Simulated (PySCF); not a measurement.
**Correlation energy of Rh²⁺ (rhodium, charge +2)**

[Kr] 4d6 5s1, high-spin 6D determinant (an excited configuration). Computed with PySCF 2.14 in aug-cc-pVTZ-DK, with scalar relativity by spin-free X2C-1e. Frozen: [Kr]; 7 electrons correlated.

```
  level  correlation energy (mhartree)
   CCSD                        -138.72
    (T)                          -3.00
CCSD(T)                        -141.72
```

Diagnostics: T1 = 0.0056, D1 = 0.0194, largest double amplitude 0.021.

Task: Is a single reference adequate?

Result: Yes, within this model without spin-orbit coupling: T1 lies below 0.03 and no double amplitude reaches 0.07.

Timing: the PySCF run behind this took 27 s on one thread of Arm Neoverse V2. The host was shared with other jobs, which can slow a run. Work shared with other runs, such as the integrals, isn't counted.
